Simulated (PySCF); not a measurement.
Ga(H)(OH)2(OH2) (GaH5O3), SMILES O.[OH][GaH][OH] (of its parts, which are bonded in the computed structure), neutral, multiplicity 1.

Geometry optimised at PBE0-D3(BJ)/def2-SVP. The structure was generated by enumeration; whether it is a known compound was not checked. Other conformers were not sampled.

The numbers are results of PBE0-D3(BJ)/def2-SVP (PySCF 2.14.0), not measurements.

Frequencies are harmonic and unscaled.

Computed harmonic wavenumbers and intensities:
| mode | ν (cm⁻¹) | IR (km/mol) | Raman (Å⁴/amu) | depolarisation | moving atoms (share of kinetic energy) |
|---|---|---|---|---|---|
| 1 | 55 | 0.2 | 0.0 | – | O 74 %, H 20 % |
| 2 | 171 | 101.5 | 0.4 | 0.73 | O 73 %, H 25 % |
| 3 | 171 | 5.2 | 1.9 | 0.75 | H 89 %, O 10 % |
| 4 | 202 | 40.0 | 0.7 | 0.61 | O 59 %, Ga 23 %, H 17 % |
| 5 | 231 | 24.9 | 1.6 | 0.75 | H 67 %, O 20 %, Ga 13 % |
| 6 | 335 | 59.7 | 0.5 | 0.35 | O 63 %, H 23 %, Ga 14 % |
| 7 | 440 | 37.9 | 2.1 | 0.75 | H 94 % |
| 8 | 532 | 68.5 | 7.4 | 0.74 | H 92 % |
| 9 | 595 | 227.7 | 11.5 | 0.75 | H 92 % |
| 10 | 661 | 37.1 | 9.6 | 0.03 | O 85 %, Ga 12 % |
| 11 | 679 | 39.7 | 5.8 | 0.75 | O 70 %, H 15 %, Ga 15 % |
| 12 | 719 | 462.3 | 2.6 | 0.73 | H 84 %, O 14 % |
| 13 | 723 | 88.3 | 2.7 | 0.75 | H 79 %, O 18 % |
| 14 | 780 | 2.0 | 0.5 | 0.75 | H 90 % |
| 15 | 794 | 188.2 | 1.5 | 0.74 | H 90 %, O 10 % |
| 16 | 1628 | 63.7 | 3.1 | 0.73 | H 93 % |
| 17 | 2014 | 151.2 | 140.3 | 0.17 | H 99 % |
| 18 | 3688 | 62.1 | 52.3 | 0.04 | H 96 % |
| 19 | 3769 | 201.7 | 10.7 | 0.75 | H 93 % |
| 20 | 3944 | 96.5 | 45.1 | 0.75 | H 94 % |
| 21 | 3945 | 17.4 | 156.5 | 0.16 | H 94 % |
